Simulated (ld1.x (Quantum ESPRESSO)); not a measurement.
## Cm (Z = 96): PAW pseudisation with PBE, scalar-relativistic reference atom.

ld1.x (Quantum ESPRESSO) 7.5 input, shortened:

```
&input
   title='Cm', zed=96., rel=1, dft='PBE', iswitch=3,
   config='[Rn] 5f7 6d1 7s1.5 7p0'
 /
 &inputp
   pseudotype=3, lpaw=.true., tm=.true., lloc=-1, rcloc=1.10,
   nlcc=.false.,
   which_augfun='PSQ', rmatch_augfun_nc=.true.
 /
8
7S  1  0   1.50   0.00  2.80  3.30  0.0
7S  1  0   0.00   0.85  2.80  3.30  0.0
7P  2  1   0.00   0.00  2.85  3.20  0.0
7P  2  1   0.00   0.40  2.85  3.20  0.0
6D  3  2   1.00   0.00  2.65  2.85  0.0
6D  3  2   0.00   2.70  2.65  2.85  0.0
5F  4  3   7.00   0.00  1.30  1.40  0.0
5F  4  3   0.00   0.05  1.30  1.40  0.0
 &test
   configts(1)='5f7 6d1 7s1.5 7p0'
 /
```

All-electron outer shells of the reference configuration (PBE, scalar-relativistic, ld1.x):

| shell | level (eV) | outermost node (bohr) | outermost maximum (bohr) |
| --- | --- | --- | --- |
| 6s | -59.12 | 0.72 | 1.23 |
| 6p | -29.02 | 0.82 | 1.49 |
| 5f | -9.86 | 0.40 | 0.91 |
| 7s | -7.12 | 1.60 | 3.19 |
| 6d | -4.79 | 0.98 | 2.22 |
| 7p | -3.19 | 2.05 | 4.47 |

Results:

```json
{"Configuration tests": "test run stopped at test 1 of 7 (negative rho)", "Lowest eigenvalue of the overlap operator": "-0.48 (p channel); it is negative, so in a basis up to 400 Ry S is not positive definite and the file is unfit for use", "Density cutoff estimated by the generator": "343 Ry"}
```

The ghost test of this file was not conclusive. Its overlap operator is not positive definite in a basis up to 400 Ry (lowest eigenvalue s -0.13, p -0.48, d -0.20), so the file is unfit for use: the generalised eigenproblem breaks down once the basis is large enough, and its test numbers describe a broken file.

Generation and tests took about 1.4 s on one core of a shared server CPU.
